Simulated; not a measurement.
Problem. All-electron atom: the polonium ion Po+ in [Hg] 6p3. Method: scalar-relativistic Kohn-Sham, TASK exchange with Perdew-Wang LDA correlation, spin-polarised, spherical densities, finite nucleus; open shells are filled with parallel spins first (spin-orbit coupling, left out, can overturn this in heavy ions); meta-GGA in the generalised Kohn-Sham scheme; Fermi nuclear charge, rms radius 5.5628 fm; computed with a radial shooting solver on a logarithmic mesh with Libxc functionals. Some entries of the table are withheld. Estimate them.

orbital,occ.,eigenvalue (eV),r(max) (bohr),<r^2> (bohr^2)
1s up,1,-93340.49,0.009481,0.0003359
1s down,1,-93340.41,0.009481,0.0003359
2s up,1,-16894.21,0.05527,0.005081
2s down,1,-16894.19,0.05527,0.005081
2p up,3,-14417.03,0.04623,0.004364
2p down,3,-14416.98,0.04623,0.004364
3s up,1,-4121.451,0.1559,0.03263
3s down,1,-4121.420,0.1559,0.03263
3p up,3,-3414.009,0.1565,0.03400
3p down,3,-3413.970,0.1565,0.03400
3d up,5,-2710.719,0.1276,0.02820
3d down,5,-2710.682,0.1276,0.02820
4s up,1,-973.2511,0.3499,0.1550
4s down,1,-973.1855,0.3499,0.1550
4p up,3,-740.3520,0.3699,0.1779
4p down,3,-740.2781,0.3699,0.1779
4d up,5,-475.9135,0.3750,0.1983
4d down,5,-475.8270,0.3750,0.1982
5s up,1,-186.0785,0.7544,0.7394
5s down,1,-185.8858,0.7547,0.7402
4f up,7,-184.9304,0.3349,0.2192
4f down,7,-184.8308,0.3349,0.2191
5p up,3,-118.9451,0.8401,(1)
5p down,3,-118.8157,0.8406,(2)
5d up,5,-43.4085,0.9953,1.609
5d down,5,-42.9742,0.9945,1.557
6s up,1,-27.3882,1.797,4.712
6s down,1,-24.4874,1.739,4.323
6p up,3,-14.4576,2.234,7.418

Solution. 
(1) 5p up <r^2> (bohr^2): 0.9625
(2) 5p down <r^2> (bohr^2): 0.9619

Cost: the calculation behind this took 0.38 s of wall time on one thread (processor not recorded).
